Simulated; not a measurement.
`F[Si](F)([SiH3])[SiH3]` + H₂O → `O[Si](F)(F)[SiH3]` + SiH₄ at 600 K and 1 bar (formal hydrolysis of the Si–Si bond).

Calculated with an electronic-structure code (gas phase, PBE0-D4/def2-TZVP geometries, no zero-point term in ΔE). CBS: MP2 limit from def2 TZ/QZ plus the TZ coupled-cluster correction, frozen cores. This one scheme is used for every species. One conformer a species, not always the lowest.

```
                 species  CCSD(T)/CBS energy (Eh)  H − E (kJ/mol)  S (J/(mol·K))
`F[Si](F)([SiH3])[SiH3]`              -1070.54606           223.7          506.2
                     H₂O                -76.37941            76.8          212.8
     `O[Si](F)(F)[SiH3]`               -855.51273           184.0          456.3
                    SiH₄               -291.46306           108.7          242.3
```

H − E and S are ideal-gas, rigid-rotor, harmonic terms from PBE0-D4/def2-TZVP, for one conformer and one mirror image of each species. 1 Eh = 2625.50 kJ/mol, R = 8.31446 J/(mol·K).

By hand: ΔE, ΔH, ΔS and ΔG.

ΔE = (-855.51273) + (-291.46306) − (-1070.54606) − (-76.37941) = -0.05032 Eh = -132.1 kJ/mol. Δ(H − E) = 184.0 + 108.7 − 223.7 − 76.8 = -7.8, so ΔH = -139.9 kJ/mol. ΔS = 456.3 + 242.3 − 506.2 − 212.8 = -20.4 J/(mol·K). ΔG = -139.9 − 600 × (-20.4)/1000 = -127.7 kJ/mol.

By hand: the equilibrium constant, and the temperature at which ΔG would vanish if ΔH and ΔS stayed fixed.

log₁₀ K = −ΔG/(RT ln 10) = 11.1. ΔG = 0 at ΔH/ΔS = 6858 K, far beyond where these terms or the molecules hold.

ΔH outweighs TΔS. A doubt of 5 kJ/mol in ΔE shifts log₁₀ K by 0.4 here. Other conformers and mirror images would add mixing entropy, several J/(mol·K) or more a flexible species. These are equilibria of isolated gas molecules and say nothing of rates. Largest T1 diagnostic: 0.013 (customary marks: 0.02 for closed shells, 0.045 for open ones).

Wall-clock times of runs on species here (3 to 11 atoms): PBE0-D4/def2-TZVP relaxation (4 runs), 0.8 to 20 s each on 2 to 4 threads, plus one NVIDIA H100 GPU for one of the runs; PBE0-D4/def2-TZVP vibrational analysis (4 runs), 0.8 s to 2.2 min each on 2 to 4 threads, plus one NVIDIA H100 GPU for one of the runs. They ran on AMD EPYC 7B13 or AMD EPYC 7R13 (where recorded). Some hosts and some GPUs were shared with other jobs. The program was a development build.
